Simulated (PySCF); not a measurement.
C₂H₅FInN, SMILES C=[CH][In]([NH2])[F].

Geometry: B3LYP-D3(BJ)/def2-SVP. The structure was generated by enumeration; whether it is a known compound was not checked. The def2 effective core potentials stand for the cores of In; spin–orbit coupling is left out. Other conformers were not sampled.

Two levels are set side by side: PBE/def2-TZVP (PySCF) and ωB97X/def2-TZVP (PySCF). Same geometry, gas phase. Differences are taken from unrounded values.

```json
[
 {"quantity": "orbital gap (eV)", "ωB97X": "10.33"},
 {"quantity": "highest occupied level (eV)", "ωB97X": "-9.83"},
 {"quantity": "lowest empty level (eV)", "ωB97X": "0.50"},
 {"quantity": "dipole moment (D)", "ωB97X": "3.79"},
 {"quantity": "mean polarisability (bohr³)", "ωB97X": "64.3"}
]
```

Q: What does PBE give, and how far is it from ωB97X? (Estimate from the structure and the level; the computed values follow.)

A: 
| quantity | PBE | PBE minus ωB97X |
|---|---|---|
| orbital gap (eV) | 3.81 | -6.52 |
| highest occupied level (eV) | -6.02 | 3.81 |
| lowest empty level (eV) | -2.21 | -2.71 |
| dipole moment (D) | 3.64 | -0.15 |
| mean polarisability (bohr³) | 69.3 | 5.0 |

Without exact exchange PBE keeps part of each electron's self-repulsion, which lifts occupied levels and narrows the gap. PBE's more diffuse valence density responds more strongly to a field. Differences between two approximate levels are no errors against the true value.

Rough cost on one machine, each run with all the roots and properties that it gave: ωB97X against PBE within a factor of 2.
